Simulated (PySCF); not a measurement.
C5H5Tl, charge +1, doublet, at the geometry of the source list (a state made from the parent by changing its charge; the spin is typed, not shown lowest) (core potentials on Tl); DF-B3LYP/def2-SV(P) (PySCF).

Here is a job for PySCF.
```python
from pyscf import gto, scf, dft

mol = gto.M(
    atom='''
Tl    1.537400    0.154700   -1.582600
C     0.382000   -1.045200    0.475400
C    -0.632600   -0.904500   -0.495700
C    -0.914500    0.472100   -0.636200
C    -0.074700    1.181700    0.249000
C     0.726300    0.243600    0.936600
H     0.710500   -1.974100    0.908300
H    -1.205500   -1.708200   -0.926300
H    -1.737800    0.889900   -1.189400
H    -0.152100    2.229600    0.481900
H     1.361100    0.460300    1.779000
''',
    basis='def2-sv(p)',
    ecp={'Tl': 'def2-sv(p)'},
    charge=1,
    spin=1,
    verbose=4,
)

mf = dft.UKS(mol)
mf.xc = 'b3lyp'
mf = mf.density_fit(auxbasis='def2-universal-jkfit')
mf.kernel()
```

Q: Write the output that PySCF gives for this input, abridged.

A: 
```
PySCF version 2.14.0

[INPUT] verbose = 4
[INPUT] num. atoms = 11
[INPUT] num. electrons = 55
[INPUT] charge = 1
[INPUT] spin (= nelec alpha-beta = 2S) = 1
[INPUT] symmetry False subgroup None
[INPUT] Mole.unit = angstrom
[INPUT] Symbol           X                Y                Z      unit          X                Y                Z       unit  Magmom
[INPUT]  1 Tl     1.537400000000   0.154700000000  -1.582600000000 AA    2.905264943906   0.292340631470  -2.990680564737 Bohr   0.0
[INPUT]  2 C      0.382000000000  -1.045200000000   0.475400000000 AA    0.721875379584  -1.975141745395   0.898375799618 Bohr   0.0
[INPUT]  3 C     -0.632600000000  -0.904500000000  -0.495700000000 AA   -1.195440746400  -1.709257279669  -0.936737239947 Bohr   0.0
[INPUT]  4 C     -0.914500000000   0.472100000000  -0.636200000000 AA   -1.728154540915   0.892139703407  -1.202243760448 Bohr   0.0
[INPUT]  5 C     -0.074700000000   1.181700000000   0.249000000000 AA   -0.141162541505   2.233089361399   0.470541805017 Bohr   0.0
[INPUT]  6 C      0.726300000000   0.243600000000   0.936600000000 AA    1.372508084272   0.460337283944   1.769917488268 Bohr   0.0
[INPUT]  7 H      0.710500000000  -1.974100000000   0.908300000000 AA    1.342650411503  -3.730508342504   1.716438238942 Bohr   0.0
[INPUT]  8 H     -1.205500000000  -1.708200000000  -0.926300000000 AA   -2.278064843163  -3.228030165982  -1.750453309185 Bohr   0.0
[INPUT]  9 H     -1.737800000000   0.889900000000  -1.189400000000 AA   -3.283966059269   1.681667278250  -2.247640252558 Bohr   0.0
[INPUT] 10 H     -0.152100000000   2.229600000000   0.481900000000 AA   -0.287427343546   4.213333367330   0.910659019428 Bohr   0.0
[INPUT] 11 H      1.361100000000   0.460300000000   1.779000000000 AA    2.572106228146   0.869840935137   3.361822775601 Bohr   0.0

nuclear repulsion = 291.756969202321
number of shells = 50
number of NR pGTOs = 201
number of NR cGTOs = 106
basis = def2-sv(p)
ecp = {'Tl': 'def2-sv(p)'}

******** <class 'pyscf.df.df_jk.DFUKS'> ********
method = DFUKS
initial guess = minao
damping factor = 0
level_shift factor = 0
DIIS = <class 'pyscf.scf.diis.CDIIS'>
diis_start_cycle = 1
diis_space = 8
diis_damp = 0
SCF conv_tol = 1e-09
SCF conv_tol_grad = None
SCF max_cycles = 50
direct_scf = False
number electrons alpha = 28  beta = 27
XC library pyscf.dft.libxc version 7.1.2
    S. Lehtola, C. Steigemann, M. J. T. Oliveira, and M. A. L. Marques,  SoftwareX 7, 1–5 (2018)
XC functionals = b3lyp
    P. J. Stephens, F. J. Devlin, C. F. Chabalowski, and M. J. Frisch,  J. Phys. Chem. 98, 11623 (1994)
radial grids:
    Treutler-Ahlrichs [JCP 102, 346 (1995); DOI:10.1063/1.469408] (M4) radial grids

becke partition: Becke, JCP 88, 2547 (1988); DOI:10.1063/1.454033
pruning grids: <function nwchem_prune>
grids dens level: 3
symmetrized grids: False
atomic radii adjust function: <function treutler_atomic_radii_adjust>
small_rho_cutoff = 0
Set gradient conv threshold to 3.16228e-05
tot grids = 142560
******** <class 'pyscf.df.df.DF'> ********
auxbasis = def2-universal-jkfit
init E= -344.882336981172

cycle= 1 E= -364.687609944912  delta_E= -19.8  |g|= 1.24  |ddm|= 9.23
cycle= 2 E= -355.903972380485  delta_E= 8.78  |g|= 3.75  |ddm|= 9.76
cycle= 3 E= -365.644645712031  delta_E= -9.74  |g|= 0.232  |ddm|= 9.24
cycle= 4 E= -365.650711456451  delta_E= -0.00607  |g|= 0.205  |ddm|= 0.702
cycle= 5 E= -365.674709378386  delta_E= -0.024  |g|= 0.0172  |ddm|= 0.328
cycle= 6 E= -365.67491175332  delta_E= -0.000202  |g|= 0.00837  |ddm|= 0.0462
cycle= 7 E= -365.674975665059  delta_E= -6.39e-05  |g|= 0.0031  |ddm|= 0.0208
cycle= 8 E= -365.67498346948  delta_E= -7.8e-06  |g|= 0.00216  |ddm|= 0.00685
cycle= 9 E= -365.674987550547  delta_E= -4.08e-06  |g|= 0.000868  |ddm|= 0.00495
cycle= 10 E= -365.674988081946  delta_E= -5.31e-07  |g|= 0.000745  |ddm|= 0.00255
cycle= 11 E= -365.674988418366  delta_E= -3.36e-07  |g|= 0.000168  |ddm|= 0.00124
cycle= 12 E= -365.674988435352  delta_E= -1.7e-08  |g|= 8.03e-05  |ddm|= 0.000363
cycle= 13 E= -365.674988439423  delta_E= -4.07e-09  |g|= 1.54e-05  |ddm|= 0.000137
cycle= 14 E= -365.674988439689  delta_E= -2.66e-10  |g|= 7.28e-06  |ddm|= 5.47e-05
Extra cycle  E= -365.674988439751  delta_E= -6.22e-11  |g|= 6.48e-06  |ddm|= 3.02e-05
converged SCF energy = -365.674988439751  <S^2> = 0.7644211  2S+1 = 2.0143695
```
